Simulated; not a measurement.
Two structures of CH$_{5}$BF$_{2}$, singlet, reached by relaxing down either side of one saddle point (PBE0-D4/def2-TZVP). Energies are electronic, without zero-point energy. Computed with an electronic-structure code (basis: def2-TZVPP and def2-QZVPP); correlated methods freeze the cores. Extrapolation: Hartree–Fock as exp(−7.88 √X), correlation as X^−2.97. First:

```json
{"atom": "B1", "x (Å)": "-0.9476", "y (Å)": "-1.0689", "z (Å)": "-1.1774"}
{"atom": "H2", "x (Å)": "-0.7746", "y (Å)": "-0.2797", "z (Å)": "-2.0525"}
{"atom": "F3", "x (Å)": "-0.0981", "y (Å)": "-2.0503", "z (Å)": "-0.9741"}
{"atom": "F4", "x (Å)": "-2.0030", "y (Å)": "-0.9945", "z (Å)": "-0.3985"}
{"atom": "H5", "x (Å)": "0.7219", "y (Å)": "1.3897", "z (Å)": "-0.0425"}
{"atom": "C6", "x (Å)": "0.7631", "y (Å)": "0.8767", "z (Å)": "0.9188"}
{"atom": "H7", "x (Å)": "1.3187", "y (Å)": "1.4904", "z (Å)": "1.6271"}
{"atom": "H8", "x (Å)": "-0.2475", "y (Å)": "0.7195", "z (Å)": "1.2959"}
{"atom": "H9", "x (Å)": "1.2671", "y (Å)": "-0.0829", "z (Å)": "0.8031"}
```

Second:

B1  (-0.560, -0.701, 0.181)
H2  (-0.078, 0.560, -2.519)
F3  (-0.153, -1.827, -0.383)
F4  (-1.832, -0.390, -0.010)
H5  (0.395, 1.028, -2.181)
C6  (0.385, 0.178, 1.047)
H7  (0.091, 1.229, 1.034)
H8  (0.324, -0.158, 2.089)
H9  (1.427, 0.082, 0.742)
(Å)

(1) Which bonds change from the first to the second?

(2) Give the saddle point's structure and its height above each. (An estimate is asked for; the value comes from the calculation.)

No T1 diagnostic of these runs exceeds 0.013. The end structure is not quite a true minimum (one mode of 80i cm⁻¹).

## Answers

(1) BHF₂ ([F][BH][F]) + CH₄ → CH₃BF₂ ([CH3][B]([F])[F]) + H₂; bonds formed: B1–C6, H2–H5; bonds broken: B1–H2, H5–C6.

(2) The calculation gives: 2.299 eV above the first and 2.135 eV above the second (CCSD(T) at an estimated basis limit (MP2 extrapolated from triple and quadruple zeta, plus CCSD(T) − MP2 in triple zeta)).
```csv
atom,x (Å),y (Å),z (Å)
B1,-0.5117,-0.4720,-0.4921
H2,-0.2228,0.1682,-1.6353
F3,-0.0676,-1.7459,-0.6033
F4,-1.8186,-0.2563,-0.2126
H5,0.2642,0.5071,-0.7438
C6,0.4775,0.3814,0.6802
H7,0.2176,1.4166,0.9031
H8,0.1038,-0.2480,1.4924
H9,1.5575,0.2489,0.6113
```

Labels in which every atom is bracketed show which atoms are joined, not bond orders.

For scale, one of the runs: CCSD(T)/def2-TZVPP, 194 basis functions, launched by `dft run in.yaml --threads 4 --pin off --events-out ev --progress --plain --max-ram 9574MiB`. Time: 66 s of wall clock on 4 CPU threads of an Arm Neoverse N1; the host was shared. Peak host memory: 2.4 GiB.
